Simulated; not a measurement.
The radon ion Rn72+, configuration [Ne] 3s2 3p2.

All-electron calculation, scalar-relativistic Kohn-Sham, r2SCAN, spin-unpolarised, spherical densities, finite nucleus; meta-GGA in the generalised Kohn-Sham scheme; Fermi nuclear charge, rms radius 5.6915 fm. Program: a radial shooting solver on a logarithmic mesh with Libxc functionals.

Energy parts (hartree):
part                       energy
total                 -16918.9008
kinetic                20180.9601
electron-nucleus      -38248.2061
Hartree                 1336.6243
exchange-correlation    -188.2790

Orbitals (lengths in bohr, moments of r in powers of bohr; <r^-3> diverges for s and p1/2; r(max) is where P^2 peaks):
orbital  occ.  eigenvalue (hartree)    r(max)      <r>  <r^-3>
1s          2             -3866.791  0.009124  0.01504       -
2s          2             -891.6400   0.05311  0.06254       -
2p          6             -792.4212   0.04455  0.05715   36810
3s          2             -360.1354    0.1439   0.1517       -
3p          2             -331.1498    0.1430   0.1513   10460

The highest occupied level is 3p at -9011.0 eV. The electron density at the nucleus is 4.089e+06 e/bohr^3 (large components only). Summed over all electrons, <r^2> = 0.1393 bohr^2, which gives a Langevin (diamagnetic) susceptibility term of -0.11 x 10^-6 cm^3/mol. The density falls to 0.001 e/bohr^3 at r = 0.47 bohr. For comparison, the ionisation energy in NIST's Atomic Spectra Database is 9610 eV (theoretical). In exact Kohn-Sham theory the highest level is minus the ionisation energy, but local and semilocal functionals leave it too shallow, through self-interaction and a potential that decays too fast; potentials with the right tail come closer.

Beside tabulated values, note that spin-unpolarised runs miss the spin-polarisation part of the exchange energy of open shells, and scalar-relativistic runs lack spin-orbit coupling.

Timing: the calculation behind this took 0.07 s of wall time on one thread (processor not recorded).
